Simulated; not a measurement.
Results of a calculation; reference values are marked as such.
Pa+, configuration [Hg] 5f2 6p5 7s2 6d1 (not the ground configuration). Level of theory: Dirac Kohn-Sham, exchange-only B88, spin-unpolarised, spherical densities, point nucleus; open shells fill j = l - 1/2 first (a radial shooting solver on a logarithmic mesh with Libxc functionals).

Normalised radial functions P(r) = r R(r) (large component), r in bohr:

| r | 6p1/2 | 7s1/2 |
|---|---|---|
| 0.00315 | 0.0308 | 0.0439 |
| 0.004304 | 0.0427 | 0.0475 |
| 0.005927 | 0.0598 | 0.0478 |
| 0.008097 | 0.0824 | 0.0422 |
| 0.01115 | 0.1114 | 0.0275 |
| 0.01523 | 0.1425 | 0.0028 |
| 0.02098 | 0.1674 | -0.0309 |
| 0.02866 | 0.1663 | -0.0619 |
| 0.03947 | 0.1129 | -0.0716 |
| 0.05435 | -0.0090 | -0.0372 |
| 0.07425 | -0.1609 | 0.0367 |
| 0.1023 | -0.2369 | 0.0993 |
| 0.1397 | -0.1058 | 0.0653 |
| 0.1924 | 0.1948 | -0.0694 |
| 0.2628 | 0.3291 | -0.1407 |
| 0.3619 | 0.0234 | -0.0022 |
| 0.4945 | -0.4244 | 0.1880 |
| 0.6809 | -0.3852 | 0.1168 |
| 0.9377 | 0.2612 | -0.1922 |
| 1.281 | 0.8363 | -0.3075 |
| 1.764 | 0.8556 | -0.0101 |
| 2.41 | 0.4907 | 0.4224 |
| 3.319 | 0.1609 | 0.6151 |
| 4.535 | 0.0296 | 0.4700 |
| 6.245 | 0.0023 | 0.2055 |
| 8.531 | 0.0001 | 0.0502 |
| 11.75 | 0.0000 | 0.0054 |

6p1/2: eigenvalue -36.206 eV, 4 radial nodes at r = 0.0533, 0.158, 0.367, 0.839 bohr, <r> = 1.68 bohr, 90 % of the charge inside 2.41 bohr. 7s1/2: eigenvalue -9.472 eV, 6 radial nodes at r = 0.0157, 0.0644, 0.165, 0.363, 0.775, 1.78 bohr, <r> = 3.72 bohr, 90 % of the charge inside 5.34 bohr.

The run behind this needed 0.33 s of wall time on one thread (processor not recorded).
